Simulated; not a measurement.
Species: neutral polonium. Configuration: [Xe] 4f13 5d9.5 6s1.5 6p6 (fractional occupations, a model configuration).

Method: scalar-relativistic Kohn-Sham, SCAN, spin-unpolarised, spherical densities, finite nucleus; meta-GGA in the generalised Kohn-Sham scheme; Fermi nuclear charge, rms radius 5.5628 fm; computed with a radial shooting solver on a logarithmic mesh with Libxc functionals.

Energy parts (hartree):
| part | energy |
|---|---|
| total | -22181.3988 |
| kinetic | 25233.8789 |
| electron-nucleus | -55434.2274 |
| Hartree | 8421.6866 |
| exchange-correlation | -402.7370 |

Orbitals (lengths in bohr, moments of r in powers of bohr; <r^-3> diverges for s and p1/2; r(max) is where P^2 peaks):
orbital	occ.	eigenvalue (hartree)	r(max)	<r^-3>	<1/r>	<r^4>
1s	2	-3430.390	0.009479	-	105.2	3.139e-07
2s	2	-621.1580	0.05521	-	24.75	0.00004477
2p	6	-530.0025	0.04622	32580	21.54	0.00003780
3s	2	-152.1381	0.1557	-	9.174	0.001595
3p	6	-126.0513	0.1563	7637	8.246	0.001804
3d	10	-100.1560	0.1277	909.8	7.713	0.001390
4s	2	-36.35785	0.3492	-	3.968	0.03381
4p	6	-27.74395	0.3688	1918	3.562	0.04538
4d	10	-17.98800	0.3737	205.0	3.212	0.05955
4f	13	-7.34472	0.3328	43.14	2.845	0.08418
5s	2	-6.96200	0.7468	-	1.713	0.7267
5p	6	-4.45455	0.8290	391.7	1.485	1.223
5d	9.5	-1.59907	0.9659	30.83	1.174	3.330
6s	1.5	-0.77365	1.708	-	0.6631	28.09
6p	6	-0.28427	2.140	42.40	0.5011	89.62

The highest occupied level is 6p at -7.735 eV. The electron density at the nucleus is 3.487e+06 e/bohr^3 (large components only). Summed over all electrons, <r^2> = 78.23 bohr^2, which gives a Langevin (diamagnetic) susceptibility term of -62 x 10^-6 cm^3/mol. The density falls to 0.001 e/bohr^3 at r = 4.64 bohr.

Time and hardware: the calculation behind this took 0.17 s of wall time on one thread (processor not recorded).
